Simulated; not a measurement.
# One arrangement of a pair

The pair of NH$_{4}$⁺ (SMILES [NH4+], atoms 1–5) and C$_{6}$H$_{6}$ (SMILES c1ccccc1, atoms 6–17), both closed shells, in one local arrangement (a lower one may exist), relaxed at PBE0-D4/def2-TZVP:

```xyz
17
angstrom
N -0.2671 0.0038 -2.0494
H -0.3590 -0.8412 -2.6119
H -1.1307 0.1768 -1.5279
H -0.0515 0.8006 -2.6472
H 0.4720 -0.1191 -1.3286
C 1.4604 0.2530 0.6166
C 0.9997 -1.0609 0.6811
C -0.3519 -1.3142 0.8962
C -1.2415 -0.2559 1.0465
C -0.7818 1.0567 0.9821
C 0.5681 1.3116 0.7683
H 2.5181 0.4500 0.4815
H 1.6992 -1.8846 0.5935
H -0.7053 -2.3359 0.9752
H -2.2887 -0.4538 1.2466
H -1.4712 1.8802 1.1305
H 0.9313 2.3328 0.7471
```

Basis: def2-TZVPPD, with def2-QZVPPD for the basis limit; cores frozen in the correlated methods. B3LYP uses VWN-RPA correlation. Extrapolation: Hartree–Fock as exp(−7.88 √X), correlation as X^−2.97. Interaction energies count from these two fragments, frozen as in the pair, with the counterpoise correction; negative means bound.

Q: What is the interaction energy by CCSD(T) at an estimated basis limit (MP2 extrapolated from triple and quadruple zeta, plus CCSD(T) − MP2 in triple zeta)? (To be estimated.)

A: The calculation gives: -19.30 kcal/mol. Hartree–Fock alone gives -14.08 kcal/mol at the basis limit. It counts from the two fragments frozen as in the pair.

The same quantity by other methods in triple zeta, and each one's difference from that estimate:
| method | E_int (kcal/mol) | difference |
| --- | --- | --- |
| PBE-D4 | -19.90 | -0.60 |
| revPBE-D4 | -19.22 | 0.08 |
| BLYP-D4 | -18.59 | 0.71 |
| r2SCAN-D4 | -19.72 | -0.41 |
| B97M-V | -18.70 | 0.60 |
| PBE0-D4 | -20.26 | -0.96 |
| B3LYP-D4 | -19.11 | 0.20 |
| HSE06-D4 | -20.15 | -0.85 |
| wB97X-V | -19.47 | -0.17 |
| wB97M-V | -19.86 | -0.56 |
| B2PLYP | -17.40 | 1.90 |
| HF | -14.10 | 5.20 |
| MP2 | -19.60 | -0.30 |
| CCSD | -17.87 | 1.43 |
| CCSD(T) | -18.53 | 0.78 |
Differences are method less estimate.

Q: Which atoms make the shortest contact between the fragments?

A: H5 and C6, 2.21 Å apart.

Energy to bend the free fragments (PBE0-D4 minima) into their shapes in the pair, CCSD(T)/def2-TZVPPD: NH$_{4}$⁺ 0.38 kcal/mol; C$_{6}$H$_{6}$ -0.14 kcal/mol. This must be added to the interaction energy to get the binding energy from relaxed fragments.

Basis-set superposition shift (counterpoise-corrected less uncorrected): CCSD(T) 1.12; MP2 1.15; HF 0.10; PBE0-D4 0.10; wB97M-V 0.10 kcal/mol.

The T1 diagnostic stays at or below 0.011. The restricted Hartree–Fock reference is unstable towards an unrestricted one at one or more of these structures.

For scale, one of the runs: CCSD(T)/def2-TZVPPD, 429 basis functions, launched by `dft run in.yaml --threads 2 --pin off --events-out ev --progress --plain --max-ram 22528MiB --backend cuda --devices 0, --max-vram 18GiB`. The run took 46 s on 2 CPU threads of an AMD EPYC 7R13 and a share of one NVIDIA H100 (shared host), with 2.3 GiB of host memory at its peak.
